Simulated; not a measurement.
Po23+, 61 electrons, occupied as [Kr] 4d10 4f14 5s1. Calculated with a radial shooting solver on a logarithmic mesh with Libxc functionals: scalar-relativistic Kohn-Sham, r2SCAN, spin-polarised, spherical densities, finite nucleus; open shells are filled with parallel spins first (spin-orbit coupling, left out, can overturn this in heavy ions); meta-GGA in the generalised Kohn-Sham scheme; Fermi nuclear charge, rms radius 5.5628 fm.

Normalised radial functions P(r) = r R(r), r in bohr:

r,4d down,4f up
0.0005973,0.0000,0.0000
0.0008839,0.0000,0.0000
0.001308,0.0001,0.0000
0.001936,0.0002,0.0000
0.002865,0.0006,0.0000
0.00424,0.0017,0.0000
0.006275,0.0048,0.0000
0.009287,0.0134,0.0002
0.01374,0.0363,0.0007
0.02034,0.0935,0.0028
0.0301,0.2225,0.0106
0.04455,0.4692,0.0378
0.06593,0.8201,0.1207
0.09758,1.0510,0.3318
0.1444,0.6784,0.7461
0.2137,-0.5109,1.2928
0.3163,-1.6410,1.6243
0.4681,-1.5432,1.3743
0.6927,-0.6449,0.7104
1.025,-0.1013,0.1802
1.517,-0.0040,0.0151
2.245,0.0000,0.0002

4d down: eigenvalue -1017.7 eV, 1 radial node at r = 0.185 bohr, <r> = 0.407 bohr, 90 % of the charge inside 0.601 bohr. 4f up: eigenvalue -726.12 eV, 0 radial nodes, <r> = 0.409 bohr, 90 % of the charge inside 0.634 bohr.

Time and hardware: the run behind this needed 0.24 s of wall time on one thread (processor not recorded).
